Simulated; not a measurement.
Rh2(CO)8 bridged (Rh₂C₈O₈), relaxed as a singlet with RKS PBE-D4/def2-SVP, starting from the GFN2-xTB geometry. Force threshold 0.03 eV/Å.

In the def2 sets Rh takes a core potential; there is no spin–orbit coupling. The restricted singlet is unstable towards broken spin symmetry in Hartree–Fock (as tested in another run); at PBE-D4/def2-SVP this wasn't settled.

Start:

```xyz
18

C    -0.481    2.765   -0.843
C    -2.219    1.636    0.981
C     0.689    2.062    1.908
C     1.188    0.568   -0.675
C    -0.970   -2.720   -0.496
C     1.888   -2.140    0.471
C     0.749   -1.593   -2.339
C    -0.596   -0.587    1.221
O    -0.596    3.674   -1.521
O    -3.278    1.929    1.286
O     0.810    2.979    2.573
O     2.156    1.007   -1.152
O    -1.687   -3.601   -0.583
O     2.533   -3.079    0.508
O     0.960   -1.861   -3.426
O    -1.011   -1.042    2.210
Rh   -0.438    1.304    0.383
Rh    0.303   -1.300   -0.507
```

Question: Estimate the energy that the relaxation releases and the steps that it takes.

Answer: 0.56 eV, in 8 steps; 45 s on 2 threads of AMD EPYC 7R13 on a shared host and a share (18 GiB) of an NVIDIA H100 80GB HBM3. No frequencies were taken in this run, so the end may be a saddle point.

Question: Does the start keep its bonding and symmetry?

Answer: By distances, no bond broke or formed. The bond that changes most is C3–Rh17, from 2.04 to 1.95 Å (atoms count from 1). Point group C2v at the start, C2v at the end, both within 0.05 Å.

Question: Predict the relaxed structure.

Answer: 
```xyz
18

C    -0.5129    2.5301   -1.0778
C    -2.2972    1.3714    0.8103
C     0.5191    2.2307    1.8522
C     1.3853    0.5459   -0.4414
C    -1.1981   -2.4773   -0.5011
C     1.8133   -2.3016    0.3010
C     0.5807   -1.3201   -2.3953
C    -0.3474   -0.5773    1.3992
O    -0.5855    3.3048   -1.9295
O    -3.4183    1.4643    1.0661
O     0.9839    2.8786    2.6864
O     2.4262    0.9650   -0.7991
O    -2.0784   -3.2224   -0.5286
O     2.6600   -2.9895    0.6776
O     0.7441   -1.3846   -3.5354
O    -0.6349   -1.0192    2.4523
Rh   -0.3820    1.2705    0.4155
Rh    0.3420   -1.2692   -0.4524
```
Bond lengths (bridged metal pairs left out): 10 × C–Rh 1.95 to 2.09 Å; 8 × C–O 1.15 to 1.18 Å; 1 × Rh–Rh 2.78 Å.
